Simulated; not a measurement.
Geometry optimisation, DFT LDA, scalar-relativistic, plane waves, PAW.

Input file:

```yaml
crystal:
  lattice:
    - [10.23, 0.0, 0.0]
    - [-5.115, 8.85944, 0.0]
    - [0.0, 0.0, 14.9]
  atoms:
    - { symbol: Ti, position: [0.0, 0.0, 0.1644295] }
    - { symbol: S, position: [0.2222222, 0.1111111, 0.261745] }
    - { symbol: S, position: [0.1111111, 0.2222222, 0.0671141] }
    - { symbol: Ti, position: [0.0, 0.3333333, 0.1644295] }
    - { symbol: S, position: [0.2222222, 0.4444444, 0.261745] }
    - { symbol: S, position: [0.1111111, 0.5555556, 0.0671141] }
    - { symbol: Ti, position: [0.0, 0.6666667, 0.1644295] }
    - { symbol: S, position: [0.2222222, 0.7777778, 0.261745] }
    - { symbol: S, position: [0.1111111, 0.8888889, 0.0671141] }
    - { symbol: Ti, position: [0.3333333, 0.0, 0.1644295] }
    - { symbol: S, position: [0.5555556, 0.1111111, 0.261745] }
    - { symbol: S, position: [0.4444444, 0.2222222, 0.0671141] }
    - { symbol: Ti, position: [0.3333333, 0.3333333, 0.1644295] }
    - { symbol: S, position: [0.5555556, 0.4444444, 0.261745] }
    - { symbol: S, position: [0.4444444, 0.5555556, 0.0671141] }
    - { symbol: Ti, position: [0.3333333, 0.6666667, 0.1644295] }
    - { symbol: S, position: [0.5555556, 0.7777778, 0.261745] }
    - { symbol: S, position: [0.4444444, 0.8888889, 0.0671141] }
    - { symbol: Ti, position: [0.6666667, 0.0, 0.1644295] }
    - { symbol: S, position: [0.8888889, 0.1111111, 0.261745] }
    - { symbol: S, position: [0.7777778, 0.2222222, 0.0671141] }
    - { symbol: Ti, position: [0.6666667, 0.3333333, 0.1644295] }
    - { symbol: S, position: [0.8888889, 0.4444444, 0.261745] }
    - { symbol: S, position: [0.7777778, 0.5555556, 0.0671141] }
    - { symbol: Ti, position: [0.6666667, 0.6666667, 0.1644295] }
    - { symbol: S, position: [0.8888889, 0.7777778, 0.261745] }
    - { symbol: S, position: [0.7777778, 0.8888889, 0.0671141] }
    - { symbol: S, position: [0.4405837, 0.8840425, 0.3255034] }
basis:
  ecutwfc: 420.0
kpoints:
  mp_grid: { grid: [2, 2, 1] }
hamiltonian:
  xc: lda
scf:
  occupations: { method: fermi_dirac, width: 0.1 }
  lower_state_search: "off"
relax:
  f_tol: 0.03
  max_steps: 60
  adjacent_minimum: "off"
```

Launched with:

```bash
$ dft run input.yaml --threads 4 --pin off --max-ram 10240MiB --backend cpu --events-out ev --progress --plain --runs-dir out
```

Q: Where does it end, and by what steps?

A: The run converged. Limits of this set-up: coarse k mesh, slab without dipole correction. After 13 steps the energy has fallen by 3.522 eV; S8 moved furthest, 1.08 Å. Parted: S8–Ti16 (2.45 → 3.69 Å), S11–S28 (2.22 → 3.04 Å).

| step | energy less start (eV) | largest force component (eV/Å) | accepted |
| --- | --- | --- | --- |
| 0 | 0.0000 | 1.274 | yes |
| 1 | -0.9509 | 0.847 | yes |
| 2 | -1.4069 | 1.085 | yes |
| 3 | -1.8830 | 0.786 | yes |
| 4 | -2.3887 | 0.834 | yes |
| 5 | -2.7057 | 0.976 | yes |
| 6 | -2.9369 | 1.150 | yes |
| 7 | -3.2409 | 0.570 | yes |
| 8 | -3.3168 | 0.912 | yes |
| 9 | -3.4817 | 0.312 | yes |
| 10 | -3.5024 | 0.293 | yes |
| 11 | -3.5198 | 0.090 | yes |
| 12 | -3.5211 | 0.038 | yes |
| 13 | -3.5219 | 0.010 | yes |

```xyz
28
Lattice="10.2300 0.0000 0.0000 -5.1150 8.8594 0.0000 0.0000 0.0000 14.9000" Properties=species:S:1:pos:R:3
Ti 0.028 0.074 2.322
S 1.626 1.089 3.887
S 0.047 2.036 1.028
Ti -1.635 3.035 2.492
S 0.079 3.945 3.823
S -1.641 5.052 1.206
Ti -3.536 5.870 2.388
S -2.660 7.049 4.379
S -3.233 7.927 1.212
Ti 3.474 -0.165 2.895
S 5.318 1.093 3.881
S 3.466 1.841 1.158
Ti 1.832 2.890 2.425
S 3.468 3.968 3.757
S 1.773 4.919 1.002
Ti 0.228 5.871 2.414
S 1.937 6.960 3.761
S -0.061 7.918 1.220
Ti 6.914 0.087 2.319
S 8.583 1.003 3.778
S 6.887 2.032 1.020
Ti 5.121 2.900 2.419
S 6.845 3.950 3.809
S 5.158 4.913 0.988
Ti 3.457 5.926 2.318
S 5.022 6.956 3.752
S 3.468 7.940 0.948
S -0.598 7.063 4.400
```

Time of the run: 98 s on 4 threads of Intel(R) Xeon(R) Platinum 8488C (Sapphire Rapids) (shared host), peak memory 3.6 GiB.
